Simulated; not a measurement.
Reactions of `N=C(F)CCl`.

Gas-phase electronic energies from the program, PBE0-D4/def2-TZVP geometries. CBS: MP2 limit from def2 TZ/QZ plus the TZ coupled-cluster correction, frozen cores. This one scheme is used for every species, atoms too. Double bonds are as drawn, so ΔE can hold a change between cis and trans. Open shells (•) are unrestricted, without spin–orbit coupling. Spin–orbit coupling would lower the free atoms: a little for C, Cl, F. Elements past krypton have def2 core potentials. For Sb outer-core shells are correlated without core-valence functions, so the limit isn't a true one: a few kJ/mol of doubt a bond, and 10 to 20 or more in all where bonds break to atoms. One conformer a species, not always the lowest.

Problem. Order these by ΔE at CCSD(T)/CBS, lowest first. (An estimate is asked.)
A. `N=C(F)CCl` → `[CH2]` (triplet) + `N=C(F)Cl`
B. `N=C(F)CCl` → `C/N=C(/F)Cl`
C. `N=C(F)CCl` + `[SiH3][SbH2]` → `ClC[SiH2][SbH2]` + `N=CF`
D. `N=C(F)CCl` + H₂ → `CC(=N)F` + HCl
E. `N=C(F)CCl` + H₂O → `N=C(F)CO` + HCl
F. `N=C(F)CCl` + SiH₄ → `N=C([SiH3])CCl` + H–F
G. `N=C(F)CCl` + propene → `C/C=C/CCl` + `N=CF`
H. `N=C(F)CCl` → 2 C• + Cl• + F• + 3 H• + N•

Solution. D (-93.3 kJ/mol), F (-28.7 kJ/mol), C (-13.4 kJ/mol), G (+4.0 kJ/mol), E (+20.6 kJ/mol), B (+33.3 kJ/mol), A (+448.3 kJ/mol), H (+3069.1 kJ/mol).

Largest T1 diagnostic: 0.014, for `[SiH3][SbH2]`.

Wall times of runs on species here (2 to 12 atoms): PBE0-D4/def2-TZVP relaxation (17 runs), 0.15 to 36 s each on 2 to 4 threads, plus one NVIDIA H100 GPU for one of the runs; PBE0-D4/def2-TZVP vibrational analysis (14 runs), 0.15 s to 2.6 min each on 2 to 4 threads. They ran on various AMD EPYC and Arm Neoverse processors (where recorded). Some hosts and some GPUs were shared, and the program was a development build.
